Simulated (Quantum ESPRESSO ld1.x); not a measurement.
ld1.x (Quantum ESPRESSO 7.5) input

```
 &input
    zed=86.0,
    iswitch=1,
    rel=2,
    dft='SL1-NOC',
    config='[Xe] 4f14 5d9 6s2 6p5 6d1',
    rel_dist='average',
    verbosity='high',
    lsmall=.true.,
    prefix='ld1',
    max_out_wfc=37,
    file_charge='ld1.rho',
 /
```

Command: `OMP_NUM_THREADS=1 ld1.x < ld1.in > ld1.out`

Output (excerpt):

```
     Program LD1 v.7.5 starts

     --------------------------- All-electron run ----------------------------

     dirac relativistic calculation

     atomic number is 86.00
     dft =SL1-NOC   lsd =0 sic =0 latt =0  beta=0.20 tr2=1.0E-14
     Exchange-correlation= SL1-NOC
                           (   2   0   0   0   0   0   0)
     mesh =2133 r(mesh) =  99.64887 a.u. xmin = -8.00 dx = 0.00800
     1 Ry =  13.60569312 eV, c = 137.03599908

     n l j   nl                  e(Ry)          e(Ha)          e(eV)
     Spin orbit split results
     1 0 0.5 1S 1( 2.00)   -7267.493824167   -3633.746912083 -98879.2907449
     2 0 0.5 2S 1( 2.00)   -1328.797852489    -664.398926244 -18079.2158035
     2 1 0.5 2P 1( 2.00)   -1280.279542307    -640.139771154 -17419.0905643
     2 1 1.5 2P 1( 4.00)   -1075.981447816    -537.990723908 -14639.4733850
     3 0 0.5 3S 1( 2.00)    -328.747741709    -164.373870855  -4472.8408886
     3 1 0.5 3P 1( 2.00)    -306.452343365    -153.226171683  -4169.4965406
     3 1 1.5 3P 1( 4.00)    -260.068162147    -130.034081073  -3538.4076052
     4 0 0.5 4S 1( 2.00)     -80.446873388     -40.223436694  -1094.5354720
     4 1 0.5 4P 1( 2.00)     -70.522669415     -35.261334707   -959.5097983
     4 1 1.5 4P 1( 4.00)     -58.782673969     -29.391336984   -799.7790230
     3 2 1.5 3D 1( 4.00)    -223.597007256    -111.798503628  -3042.1922639
     3 2 2.5 3D 1( 6.00)    -213.836571200    -106.918285600  -2909.3947662
     5 0 0.5 5S 1( 2.00)     -17.007780241      -8.503890120   -231.4026387
     5 1 0.5 5P 1( 2.00)     -13.345367753      -6.672683876   -181.5729783
     5 1 1.5 5P 1( 4.00)     -10.808415800      -5.404207900   -147.0559885
     4 2 1.5 4D 1( 4.00)     -42.620958803     -21.310479401   -579.8876861
     4 2 2.5 4D 1( 6.00)     -40.414679476     -20.207339738   -549.8697266
     4 3 2.5 4F 1( 6.00)     -19.198010974      -9.599005487   -261.2022459
     4 3 3.5 4F 1( 8.00)     -18.654642678      -9.327321339   -253.8093436
     5 2 1.5 5D 1( 3.60)      -5.464339922      -2.732169961    -74.3461321
     5 2 2.5 5D 1( 5.40)      -5.102764840      -2.551382420    -69.4266525
     6 0 0.5 6S 1( 2.00)      -2.907824886      -1.453912443    -39.5629731
     6 1 0.5 6P 1( 1.67)      -1.931693885      -0.965846942    -26.2820342
     6 1 1.5 6P 1( 3.33)      -1.550596943      -0.775298472    -21.0969462
     6 2 1.5 6D 1( 0.40)      -0.502653255      -0.251326628     -6.8389459
     6 2 2.5 6D 1( 0.60)      -0.475829862      -0.237914931     -6.4739951
     Averaged results
     1 0     1S 1( 2.00)   -7267.493824167   -3633.746912083 -98879.2907449
     2 0     2S 1( 2.00)   -1328.797852489    -664.398926244 -18079.2158035
     2 1     2P 1( 6.00)   -1144.080812647    -572.040406323 -15566.0124448
     3 0     3S 1( 2.00)    -328.747741709    -164.373870855  -4472.8408886
     3 1     3P 1( 6.00)    -275.529555886    -137.764777943  -3748.7705837
     4 0     4S 1( 2.00)     -80.446873388     -40.223436694  -1094.5354720
     4 1     4P 1( 6.00)     -62.696005784     -31.348002892   -853.0226147
     3 2     3D 1(10.00)    -217.740745623    -108.870372811  -2962.5137653
     5 0     5S 1( 2.00)     -17.007780241      -8.503890120   -231.4026387
     5 1     5P 1( 6.00)     -11.654066451      -5.827033225   -158.5616518
     4 2     4D 1(10.00)     -41.297191207     -20.648595603   -561.8769104
     4 3     4F 1(14.00)     -18.887514805      -9.443757402   -256.9777303
     5 2     5D 1( 9.00)      -5.247394872      -2.623697436    -71.3944443
     6 0     6S 1( 2.00)      -2.907824886      -1.453912443    -39.5629731
     6 1     6P 1( 5.00)      -1.677629257      -0.838814629    -22.8253088
     6 2     6D 1( 1.00)      -0.486559219      -0.243279610     -6.6199754

     final scf error:  3.3E-15 reached in  27 iterations

     Etot =  -47598.856916 Ry,  -23799.428458 Ha, -647615.440210 eV

     Ekin =   56510.364201 Ry,   28255.182101 Ha,  768862.673592 eV
     Encl = -120971.686145 Ry,  -60485.843072 Ha,-1645903.638254 eV
     Eh   =   18078.844452 Ry,    9039.422226 Ha,  245975.209627 eV
     Exc  =   -1216.379425 Ry,    -608.189712 Ha,  -16549.685175 eV
```

Run on one thread of a shared host, so times are rough (Intel(R) Xeon(R) Processor @ 2.60GHz): 0.85 s of CPU time, 0.9 s wall, 27 iterations on 2133 mesh points.
